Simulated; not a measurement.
The californium ion Cf28+, 70 electrons, occupied as [Xe] 4f14 5d2. All-electron calculation, scalar-relativistic Kohn-Sham, LDA (Slater exchange, VWN5 correlation), spin-polarised, spherical densities, finite nucleus; open shells are filled with parallel spins first (spin-orbit coupling, left out, can overturn this in heavy ions); Fermi nuclear charge, rms radius 5.84 fm (estimated from 0.836 A^(1/3) + 0.57 fm). Program: a radial shooting solver on a logarithmic mesh with Libxc functionals.

Unscreened Slater integrals over Kohn-Sham orbitals (hartree). They are taken over the spin-up orbitals.

integral,value
"F0(5d,5d)",1.3409
"F2(5d,5d)",0.71168
"F4(5d,5d)",0.49337
"F0(5d,5p)",1.3919
"F2(5d,5p)",0.73729
"G1(5d,5p)",0.92938
"G3(5d,5p)",0.59354
"F0(5d,5s)",1.4451
"G2(5d,5s)",0.67344
"F0(5d,4f)",1.6691
"F2(5d,4f)",0.50909
"F4(5d,4f)",0.25942
"G1(5d,4f)",0.14600
"G3(5d,4f)",0.15782
"G5(5d,4f)",0.13396
"F0(5p,5p)",1.4524
"F2(5p,5p)",0.78256
"F0(5p,5s)",1.5162
"G1(5p,5s)",1.0006
"F0(5p,4f)",1.7748
"F2(5p,4f)",0.58245
"G2(5p,4f)",0.17543
"G4(5p,4f)",0.16532
"F0(5s,5s)",1.5945
"F0(5s,4f)",1.9118
"G3(5s,4f)",0.22189
"F0(4f,4f)",2.9310
"F2(4f,4f)",1.5313
"F4(4f,4f)",0.99372
"F6(4f,4f)",0.72518

Derived for the open shells (J is the average intra-shell exchange parameter used in DFT+U). 5d: Racah B = F2/49 - 5 F4/441 = 0.008930 hartree, C = 35 F4/441 = 0.03916 hartree, C/B = 4.38, F4/F2 = 0.693, J = (F2 + F4)/14 = 0.08607 hartree.

Cost: the calculation behind this took 0.27 s (wall time) on one thread (processor not recorded).
